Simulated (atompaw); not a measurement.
Pt (Z = 78): PAW (atompaw) pseudisation with LDA (PW92), scalar-relativistic reference atom.

atompaw 4.2.0.5 input, output lines left out:

```
Pt 78
LDA-PW scalarrelativistic loggrid 2001 logderivrange -10 5 376
6 6 5 4 0 0
6 0 0.5
6 1 0
5 2 9
0 0 0
c
c
c
c
v
v
c
c
c
v
v
c
c
v
c
2
1.80 1.45 1.70 1.50
n
n
y
1.65
n
modrrkj vanderbiltortho sinc
bessel
1.65
1.80
1.20
1.80
1.50
1.50
```

All-electron outer shells of the reference configuration (LDA (PW92), scalar-relativistic, ld1.x):

```
shell  level (eV)  outermost node (bohr)  outermost maximum (bohr)
   4d     -310.75                   0.20                      0.42
   5s     -106.20                   0.49                      0.87
   4f      -74.48                      –                      0.38
   5p      -60.31                   0.53                      0.98
   5d      -10.35                   0.57                      1.26
   6s       -9.51                   1.14                      2.32
   6p       -3.75                   1.35                      3.26
```

Task: Does the generator finish with these settings?

Result: Yes, a potential is produced.

Task: Estimate the cutoffs (Ry, on a coarse ladder) from which the occupation-weighted sum of valence levels, in a spherical-Bessel basis at the reference potential, stays within 10 and 1 mRy of its value at 400 Ry.

Result: 45 Ry and 70 Ry.

Task: Does the potential have ghost states?

Result: No extra level below or beside the all-electron valence levels (s, p, d, f tested).

Task: Is the overlap operator S = 1 + Σ q|β⟩⟨β| positive definite (Bessel basis up to 400 Ry)?

Result: Barely: its lowest eigenvalue is 0.021 (d channel).

Timing: the atompaw run behind this needed 14 s on one thread (processor not recorded).
